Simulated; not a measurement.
Mulliken charges of `[CH3][In]([F])[SeH]` from ωB97M-V/def2-TZVPP (PBE0-D4/def2-TZVP geometry).

```
atom   x (Å)   y (Å)   z (Å)  charge (e)
  C1  -0.174   1.467  -0.645      -0.552
 In2   0.137  -0.443   0.241       0.820
  F3   1.795  -0.644   1.272      -0.503
 Se4  -1.093  -2.603   0.333      -0.302
  H5  -1.039   1.451  -1.306       0.145
  H6  -0.330   2.198   0.149       0.141
  H7   0.720   1.738  -1.206       0.145
  H8  -0.017  -3.164   1.162       0.105
```

Q: By hand: the dipole of these point charges (1 e Å = 4.8032 D).

A: Σ q r = (-0.459, 0.377, -0.408) e Å, of length 0.721 e Å = 3.46 D.

Q: How does the dipole of the full density compare? (Estimate.)

A: Computed: (-0.363, 0.357, -0.341) e Å, 2.94 D; the point charges give 1.18 times that, at 4° from its direction.

Point charges leave out the atoms' own dipoles, such as those of lone pairs, and Mulliken's split depends on the basis, so the two needn't agree.

Wall-clock times of runs on this molecule (8 atoms): PBE0-D4/def2-TZVPP single point, 3.3 s; B97M-V/def2-TZVPP single point, 9 s; PBE0-D4/def2-TZVP relaxation, 33 s; PBE0-D4/def2-TZVP vibrational analysis, 1.9 min. They ran on 4 threads (processor not recorded). The program was a development build.
